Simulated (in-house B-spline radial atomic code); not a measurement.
**PBE hybrid excitations of Rf²⁺**

Method: PBE hybrid with 0.3 exact exchange. Computed with an all-electron radial atomic-structure program (B-spline basis): linear response of the closed shell [Rn] 5f14 7s2 with the functional's adiabatic kernel; scalar-relativistic (spin-free one-electron X2C), finite nucleus, no spin-orbit coupling, no double excitations, S, P, D and F terms only; shells from n = 5 respond. Only terms of natural parity with L up to 3 were computed.

Spin-orbit coupling is strong here, so these LS terms don't match observed levels.

Command:
```bash
python run_td.py task.json out
```
Settings (radii: box in bohr, nucleus in fm):
```
Z                        104
electrons                102
configuration            [Rn] 5f14 7s2
hamiltonian              x2c
method                   pbeh
box_radius               29.48
exact_exchange_fraction  0.3
rms_radius               5.95324
intervals                72
```

Run time, properties included: 5.1 s on 1 thread of Arm Neoverse N1, with other jobs on the host.

The lowest states, in the order of their Tamm-Dancoff energies; the method's threshold (minus the highest occupied level) is 21.082 eV. Labels give the largest channel, * marks a mixed state, and oscillator strengths are full-response dipole values. Semilocal kernels can invert the small singlet-triplet splittings of Rydberg terms. Energies in eV:

```json
{"state": "7s → 6d 3D", "full response": "0.817", "Tamm-Dancoff": "1.134", "oscillator strength": "-"}
{"state": "7s → 6d 1D", "full response": "2.219", "Tamm-Dancoff": "2.291", "oscillator strength": "-"}
{"state": "7s → 7p 3P", "full response": "6.337", "Tamm-Dancoff": "6.414", "oscillator strength": "-"}
{"state": "7s → 7p 1P", "full response": "7.977", "Tamm-Dancoff": "8.136", "oscillator strength": "2.24"}
{"state": "7s → 8s 3S", "full response": "?", "Tamm-Dancoff": "?", "oscillator strength": "-"}
{"state": "7s → 8s 1S", "full response": "12.632", "Tamm-Dancoff": "12.652", "oscillator strength": "-"}
{"state": "7s → 7d 3D", "full response": "13.544", "Tamm-Dancoff": "13.549", "oscillator strength": "-"}
{"state": "7s → 7d 1D", "full response": "13.562", "Tamm-Dancoff": "13.566", "oscillator strength": "-"}
{"state": "7s → 8p 3P", "full response": "?", "Tamm-Dancoff": "?", "oscillator strength": "-"}
{"state": "7s → 8p 1P", "full response": "14.782", "Tamm-Dancoff": "14.801", "oscillator strength": "0.0214"}
{"state": "7s → 6f 3F", "full response": "14.857", "Tamm-Dancoff": "14.870", "oscillator strength": "-"}
{"state": "7s → 6f 1F", "full response": "15.001", "Tamm-Dancoff": "15.008", "oscillator strength": "-"}
{"state": "7s → 9s 3S", "full response": "16.453", "Tamm-Dancoff": "16.454", "oscillator strength": "-"}
{"state": "7s → 9s 1S", "full response": "16.549", "Tamm-Dancoff": "16.555", "oscillator strength": "-"}
```

Q: Where does 7s → 8s 3S lie?

A: At 12.214 eV in full response, 12.220 eV in Tamm-Dancoff.

Q: Where does 7s → 8p 3P lie?

A: At 14.609 eV in full response, 14.616 eV in Tamm-Dancoff.

Q: How large is the singlet-triplet splitting of 7s → 6d (D terms) in Tamm-Dancoff?

A: 1.16 eV, from the unrounded values.

Q: What polarisabilities and dispersion coefficient does the method give?

A: Dipole 30.85 bohr³, quadrupole 474.9 bohr⁵, C6 271.4 hartree·bohr⁶ for two such species.
